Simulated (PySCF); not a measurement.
**Working out the excitation energy of Po**

Po [Xe] 4f14 5d10 6s2 6p4 (3P) → Po [Xe] 4f14 5d10 6s1 6p4 7s1 (5P). All numbers are calculated (PySCF 2.14, a scalar-relativistic core potential, in aug-cc-pVTZ-PP with ECP60MDF). Frozen: 5s2 5p6 5d10. Energies in hartree (1 hartree = 27.21139 eV):

```tsv
part	Po (lower)	Po (upper)
UHF	-236.726160	-236.156393
MP2 opposite-spin	-0.057100	-0.054655
MP2 same-spin	-0.017405	-0.022258
```

**Question.** What does Hartree-Fock give?

**Answer.** (-236.156393) − (-236.726160) = 0.569767 hartree = 15.504 eV.

**Question.** What do MP2 and SCS-MP2 (6/5 opposite-spin, 1/3 same-spin) give?

**Answer.** The opposite-spin parts differ by 0.067 eV and the same-spin parts by -0.132 eV. MP2: 15.504 + (0.067) + (-0.132) = 15.439 eV. SCS-MP2: 15.504 + 1.2 × (0.067) + (-0.132)/3 = 15.540 eV.

The upper state lies above the first ionisation limit, where it may autoionise and the basis confines it. A Rydberg-like electron needs more diffuse functions than a valence basis has.
